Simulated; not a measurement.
All-electron atom: Rb3+ in [Ar] 3d10 4s2 4p4.

Method: Dirac Kohn-Sham, BP86, spin-unpolarised, spherical densities, point nucleus; open shells fill j = l - 1/2 first; computed with a radial shooting solver on a logarithmic mesh with Libxc functionals.

Energy parts (Ry):
part                        energy
total                  -5959.11993
kinetic                 6129.25605
electron-nucleus      -14300.87597
Hartree                 2413.48150
exchange-correlation    -200.98151

Orbitals (lengths in bohr, moments of r in powers of bohr):
orbital  occ.  eigenvalue (Ry)       <r^4>   <1/r>     <r^2>  small-component weight
1s1/2       2        -1107.489  0.00001234   37.88  0.002187                1.81e-02
2s1/2       2        -150.2022    0.002397   8.504   0.03722                3.61e-03
2p1/2       2        -136.4813    0.001631   8.474   0.02845                3.61e-03
2p3/2       4        -132.0108    0.001780   8.162   0.02987                3.51e-03
3s1/2       2        -24.50456      0.1409   2.825    0.2990                8.98e-04
3p1/2       2        -19.58905      0.1562   2.713    0.3056                8.46e-04
3p3/2       4        -18.91652      0.1690   2.638    0.3180                8.21e-04
3d3/2       4        -10.31599      0.2293   2.406    0.3331                7.04e-04
3d5/2       6        -10.20157      0.2356   2.387    0.3377                6.97e-04
4s1/2       2         -4.71004       7.229  0.9652     2.189                1.72e-04
4p1/2       2         -3.49267       11.75  0.8532     2.749                1.40e-04
4p3/2       2         -3.41319       12.55  0.8359     2.843                1.36e-04

The highest occupied level is 4p3/2 at -46.439 eV. For comparison, the ionisation energy in NIST's Atomic Spectra Database is 52.2 eV (semi-empirical). In exact Kohn-Sham theory the highest level is minus the ionisation energy, but local and semilocal functionals leave it too shallow, through self-interaction and a potential that decays too fast; potentials with the right tail come closer.

Beside tabulated values, note that spin-unpolarised runs miss the spin-polarisation part of the exchange energy of open shells.

The calculation behind this took 0.15 s (wall time) on one thread (processor not recorded).
